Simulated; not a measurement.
Reactions of C₃H₁₀Si₂, SMILES `C=C([SiH3])C[SiH3]`.

Isolated molecules relaxed with PBE0-D4/def2-TZVP; ΔE leaves out vibrations. CCSD(T)/CBS adds triple-zeta CCSD(T) − MP2 to the extrapolated MP2 energy (def2 sets, frozen cores). This one scheme is used for every species. Functionals use def2-TZVPP. For As outer-core shells are correlated without core-valence functions, which leaves a few kJ/mol of doubt a bond. Scalar relativity is left out up to krypton. Each species was taken in one conformer, which may not be the lowest.

```json
{"reaction": "`C=C([SiH3])C[SiH3]` + `CCB(O)S` → `CCB(S)O[SiH3]` + `C=C(C)[SiH3]`", "ωB97M-V (kcal/mol)": "-21.4", "B2PLYP (kcal/mol)": "-23.0", "PBE0-D4 (kcal/mol)": "-19.6"}
{"reaction": "`C=C([SiH3])C[SiH3]` → `C[SiH]1C[SiH2]C1`", "ωB97M-V (kcal/mol)": "-37.8", "B2PLYP (kcal/mol)": "-33.9", "PBE0-D4 (kcal/mol)": "-39.6"}
{"reaction": "`C=C([SiH3])C[SiH3]` + `CC[SiH2]O` → `CC[SiH2]O[SiH3]` + `C=C(C)[SiH3]`", "ωB97M-V (kcal/mol)": "-26.3", "B2PLYP (kcal/mol)": "-27.9", "PBE0-D4 (kcal/mol)": "-24.5"}
{"reaction": "`C=C([SiH3])C[SiH3]` + H–F → `C=C(F)C[SiH3]` + SiH₄", "ωB97M-V (kcal/mol)": "10.7", "B2PLYP (kcal/mol)": "10.2", "PBE0-D4 (kcal/mol)": "11.8"}
{"reaction": "`C=C([SiH3])C[SiH3]` + H–F → `FC[SiH3]` + `C=C[SiH3]`", "ωB97M-V (kcal/mol)": "17.2", "B2PLYP (kcal/mol)": "15.8", "PBE0-D4 (kcal/mol)": "19.2"}
{"reaction": "`C=C([SiH3])C[SiH3]` + `O[AsH2]` → `[SiH3]O[AsH2]` + `C=CC[SiH3]`", "ωB97M-V (kcal/mol)": "-22.7", "B2PLYP (kcal/mol)": "-24.4", "PBE0-D4 (kcal/mol)": "-20.7"}
```

(1) Give the CCSD(T)/CBS values in the same order. (An estimate is asked.)

Largest T1 diagnostic: 0.012, for `[SiH3]O[AsH2]`.

## Answers

(1) The program gave: -21.9, -35.7, -26.7, 14.8, 20.1, -22.8 kcal/mol.

Wall-clock times of runs on species here (2 to 15 atoms): PBE0-D4/def2-TZVPP single point (15 runs), 0.15 to 5.5 s each on 2 to 4 threads, plus one NVIDIA H100 GPU for 2 of the runs; PBE0-D4/def2-TZVP vibrational analysis (11 runs), 1.2 s to 4.7 min each on 2 to 4 threads. They ran on various AMD EPYC, Arm Neoverse and Intel Xeon processors (where recorded). Some hosts and some GPUs were shared, and the program was a development build.
